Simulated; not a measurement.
`F[SiH](Cl)[GeH2][Cl]`. Total charge 0; spin multiplicity 1.

```xyz
8

F    -0.229   -0.248   -2.241
Si    0.637   -0.448   -0.920
Cl    0.724   -2.436   -0.486
Ge   -0.435    0.689    0.885
Cl   -2.317   -0.317    1.200
H     2.011    0.026   -1.205
H    -0.755    2.158    0.574
H     0.363    0.577    2.193
```

Question: List the harmonic frequencies (cm⁻¹, unscaled) at PBE0-D4/def2-TZVP. (Best estimate.)

Answer: the program gave: 25, 68, 113, 193, 269, 353, 416, 425, 572, 635, 727, 776, 808, 857, 908, 2154, 2165, 2238.

Question: Is this a minimum?

Answer: Yes, all 18 modes are real.

Question: Give the ideal-gas thermochemistry at 298.15 K and 1 bar (rigid rotor, harmonic oscillator; point group C1, symmetry number 1).

Answer: Zero-point energy 82.0 kJ/mol; H(298) − E = 105.2 kJ/mol; entropy 391.7 J/(mol·K), of which translation 174.5, rotation 124.1, vibration 93.1; G(298) − E = -11.6 kJ/mol. Modes under 100 cm⁻¹ are hindered rotations or soft bends, so the harmonic entropy is rough.

Question: And at 400, 500, 600, 800 and 1000 K?

Answer: 
| T (K) | H − E (kJ/mol) | S (J/mol/K) | G − E (kJ/mol) |
| --- | --- | --- | --- |
| 400 | 117.5 | 427.2 | -53.4 |
| 500 | 130.8 | 456.9 | -97.6 |
| 600 | 145.0 | 482.8 | -144.6 |
| 800 | 175.3 | 526.3 | -245.7 |
| 1000 | 207.3 | 562.0 | -354.6 |

Wall-clock times of runs on this molecule (8 atoms): PBE0-D4/def2-TZVP relaxation, 85 s; PBE0-D4/def2-TZVP vibrational analysis, 4.3 min. They ran on 4 threads (processor not recorded). The program was a development build.
